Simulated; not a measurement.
Reactions of C$_{4}$H$_{10}$F$_{3}$NZr, SMILES `CC(C)(C)[NH][Zr]([F])([F])[F]`.

Isolated molecules relaxed with PBE0-D4/def2-TZVP; ΔE leaves out vibrations. CCSD(T)/CBS is the MP2 limit (def2-TZVPP, def2-QZVPP) plus CCSD(T) − MP2 in def2-TZVPP, frozen cores. This one scheme is used for every species. def2 core potentials past Kr. For Br, Ga, Se, Sn, Zr outer-core shells are correlated without core-valence functions, which leaves a few kJ/mol of doubt a bond. Scalar relativity is left out up to krypton. Each species was taken in one conformer, which may not be the lowest.

```tsv
reaction	MP2/CBS(def2) (kcal/mol)	CCSD(T)/CBS(def2) (kcal/mol)
`CC(C)(C)[NH][Zr]([F])([F])[F]` + H₂Se → `[F][Zr]([F])([F])[SeH]` + tert-butylamine	-4.4	-4.2
`CC(C)(C)[NH][Zr]([F])([F])[F]` + HBr → `[F][Zr]([F])([F])[Br]` + tert-butylamine	-19.3	-19.2
`CC(C)(C)[NH][Zr]([F])([F])[F]` + `O[SiH](O)S` → `CS[SiH](O)O` + `CC(C)[NH][Zr]([F])([F])[F]`	6.3	6.1
`CC(C)(C)[NH][Zr]([F])([F])[F]` + `C[O][Zr]([OH])([NH]C(C)C)[O]C` → `CC(C)[NH][Zr]([F])([F])[F]` + `C[O][Zr]([OH])([NH]C(C)(C)C)[O]C`	0.0	0.0
`CC(C)(C)[NH][Zr]([F])([F])[F]` + `[OH][Ga]([F])[Cl]` → `CC(C)(C)[O][Ga]([F])[Cl]` + `[NH2][Zr]([F])([F])[F]`	4.9	3.3
`CC(C)(C)[NH][Zr]([F])([F])[F]` + `[F][Sn]([Cl])([Cl])[Cl]` → `[F][Zr]([F])([F])[F]` + `CC(C)(C)[NH][Sn]([Cl])([Cl])[Cl]`	-19.2	-17.9
`CC(C)(C)[NH][Zr]([F])([F])[F]` + `[F][Al]([F])[SeH]` → `C[Se][Al]([F])[F]` + `CC(C)[NH][Zr]([F])([F])[F]`	6.5	6.2
`CC(C)(C)[NH][Zr]([F])([F])[F]` + H₂S → `[F][Zr]([F])([F])[SH]` + tert-butylamine	-1.9	-2.1
`CC(C)(C)[NH][Zr]([F])([F])[F]` + H₂O → `[OH][Zr]([F])([F])[F]` + tert-butylamine	-12.1	-12.6
`CC(C)(C)[NH][Zr]([F])([F])[F]` + `O[SiH](S)S` → `CS[SiH](O)S` + `CC(C)[NH][Zr]([F])([F])[F]`	6.1	5.9
```

Largest T1 diagnostic: 0.018, for `[F][Zr]([F])([F])[SH]`.

Wall-clock times of runs on species here (2 to 28 atoms): PBE0-D4/def2-TZVPP single point (25 runs), 0.2 to 12 s each on 2 to 10 threads, plus one NVIDIA H100 GPU for 6 of the runs; CCSD(T)/def2-TZVPP single point (25 runs), 0.3 s to 10 min each on 2 to 10 threads, plus one NVIDIA H100 GPU for 6 of the runs. They ran on various AMD EPYC and Arm Neoverse processors (where recorded). Some hosts and some GPUs were shared, and the program was a development build.
